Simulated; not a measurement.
Reaction (formal exchange of groups at a B–C bond): `CCB(C)F` + `N#CO[SiH3]` → `CB(F)[SiH3]` + `CCOC#N`

Program: an electronic-structure code. Geometries: PBE0-D4/def2-TZVP. ΔE: electronic, gas phase. CCSD(T)/CBS is the MP2 limit (def2-TZVPP, def2-QZVPP) plus CCSD(T) − MP2 in def2-TZVPP, frozen cores. One conformer a species, not always the lowest.

```csv
species,CCSD/def2-TZVPP energy (Eh)
`CCB(C)F`,-243.48550
`N#CO[SiH3]`,-458.65796
`CB(F)[SiH3]`,-455.24215
`CCOC#N`,-246.83041
```

Question: Work out ΔE.

Answer: ΔE = (-455.24215) + (-246.83041) − (-243.48550) − (-458.65796) = 0.07090 Eh = +44.5 kcal/mol. CCSD(T)/CBS gives +44.2 kcal/mol.

Largest T1 diagnostic among the species: 0.014.

From BLYP to BHLYP (50 % exact exchange), in def2-TZVPP and without D4, ΔE moves by +4.6 kcal/mol. Leaving LDA and LC-ωPBE aside and taking each functional with its dispersion term where it has one, the values, not all of them listed here, spread over 6.8 kcal/mol, from revPBE-D4 to BHLYP-D4. At CCSD(T), def2-SVP lies −3.8 kcal/mol from the extrapolated value and def2-TZVPP −0.6 kcal/mol.

Wall times of runs on species here: PBE0-D4/def2-TZVP vibrational analysis (4 runs), 64 s to 2.4 min each. They ran on 2 to 4 threads of various AMD EPYC, Arm Neoverse and Intel Xeon processors (where recorded). Some shared hosts; development build.
